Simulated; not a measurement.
The numbers below are computed, except where a source is named.
Species: Bk XLVIII. Configuration: [Kr] 4d10 4f4.

Code: a radial shooting solver on a logarithmic mesh with Libxc functionals. Model: Dirac Kohn-Sham, PBE, spin-unpolarised, spherical densities, point nucleus; open shells are shared between the two j in proportion to 2j + 1.

Energy parts (eV):
total: -838258.68
kinetic: 1072526.38
electron-nucleus: -2092240.43
Hartree: 193455.03
exchange-correlation: -11999.65

Orbitals (lengths in bohr, moments of r in powers of bohr; r(90%) holds 90 % of the orbital's charge):
| orbital | occ. | eigenvalue (eV) | r(90%) | small-component weight |
|---|---|---|---|---|
| 1s1/2 | 2 | -134137.8 | 0.0234 | 1.45e-01 |
| 2s1/2 | 2 | -27279.22 | 0.0826 | 3.45e-02 |
| 2p1/2 | 2 | -26410.02 | 0.0712 | 3.46e-02 |
| 2p3/2 | 4 | -21405.70 | 0.0857 | 2.86e-02 |
| 3s1/2 | 2 | -8543.520 | 0.199 | 1.20e-02 |
| 3p1/2 | 2 | -8155.081 | 0.192 | 1.20e-02 |
| 3p3/2 | 4 | -6971.527 | 0.218 | 1.02e-02 |
| 3d3/2 | 4 | -6381.068 | 0.194 | 1.01e-02 |
| 3d5/2 | 6 | -6148.292 | 0.201 | 9.68e-03 |
| 4s1/2 | 2 | -3605.638 | 0.400 | 4.93e-03 |
| 4p1/2 | 2 | -3429.665 | 0.399 | 4.83e-03 |
| 4p3/2 | 4 | -3070.129 | 0.441 | 4.23e-03 |
| 4d3/2 | 4 | -2801.192 | 0.434 | 4.04e-03 |
| 4d5/2 | 6 | -2732.020 | 0.446 | 3.90e-03 |
| 4f5/2 | 1.71429 | -2400.384 | 0.416 | 3.59e-03 |
| 4f7/2 | 2.28571 | -2379.369 | 0.420 | 3.54e-03 |
| 5s1/2 | 0 | -1954.766 | 0.696 | 2.40e-03 |
| 5p1/2 | 0 | -1872.213 | 0.704 | 2.34e-03 |
| 5p3/2 | 0 | -1730.444 | 0.760 | 2.13e-03 |

The highest occupied level is 4f7/2 at -2379.4 eV. Summed over all electrons, <r^2> = 2.578 bohr^2, which gives a Langevin (diamagnetic) susceptibility term of -2.04 x 10^-6 cm^3/mol. The density falls to 0.001 e/bohr^3 at r = 0.89 bohr. For comparison, the ionisation energy in NIST's Atomic Spectra Database is 2410 eV (theoretical). In exact Kohn-Sham theory the highest level is minus the ionisation energy, but local and semilocal functionals leave it too shallow, through self-interaction and a potential that decays too fast; potentials with the right tail come closer.

Beside tabulated values, note that spin-unpolarised runs miss the spin-polarisation part of the exchange energy of open shells.

The run behind this took 0.12 s of wall time on one thread (processor not recorded).
